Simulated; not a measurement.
The same path of Cl3H3NOTa + H2 (11 atoms, charge 0, multiplicity 1) was run twice with different band settings. Lost on the way: H10–H11. Made: Ta1–H10, O2–H11.

Method: RKS PBE-D4/def2-SVP.

Relaxed end points:

```xyz
11
Properties=species:S:1:pos:R:3
Ta -0.243 0.449 0.071
O 1.494 1.184 0.148
H 2.435 1.345 -0.022
N 0.152 -0.534 1.726
H -0.496 -1.189 2.172
H 1.043 -0.463 2.227
Cl 0.268 -0.517 -2.011
Cl -1.300 2.508 0.325
Cl -2.304 -0.710 0.062
H 2.121 -3.019 0.002
H 1.771 -2.631 -0.564
```

```xyz
11
Properties=species:S:1:pos:R:3
Ta -0.241 -0.317 -0.039
O 2.013 0.209 -0.444
H 2.247 1.044 0.015
N 0.113 -0.815 1.851
H 0.512 -1.671 2.244
H -0.313 -0.249 2.600
Cl -0.210 -0.870 -2.324
Cl -0.031 2.028 0.310
Cl -2.532 -0.669 0.113
H 0.761 -1.778 -0.056
H 2.621 -0.489 -0.133
```

Common settings: spring 5.0 eV/Å²; optimiser quadratic models (default); start path through a guess of the saddle point; force threshold 0.05 eV/Å; iteration limit 60; end points relaxed.

| run | movable images | climbing image |
| --- | --- | --- |
| 1 | 7 | yes |
| 2 | 6 | no |

What does each run give, and how far can it be trusted?

Run 1: converged after 27 iterations, highest image 1.448 eV above the first end. A vibrational analysis at the climbing image gives one clearly imaginary mode, 1016i cm⁻¹: a first-order saddle point.
Run 2: converged after 16 iterations, highest image 1.025 eV above the first end. No image climbed, so the highest image needn't sit at the top of the path.
The orbitals stay closed-shell, which can raise the energy where a bond breaks towards radicals; this wasn't checked here.

Wall-clock times: PBE-D4/def2-SVP relaxation (2 runs, 11 atoms), 31 to 76 s each; PBE-D4/def2-SVP vibrational analysis, 88 s; PBE-D4/def2-SVP path search (2 runs, 11 atoms), 3.5 to 6.4 min each. They ran on 4 threads of Arm Neoverse V2. Launch command: `dft run input.yaml --threads 4 --pin off --max-ram 5120MiB --backend cpu --events-out ev --progress --plain --runs-dir out`. This isn't a like-for-like benchmark. The hosts were shared, and the program was a development build.
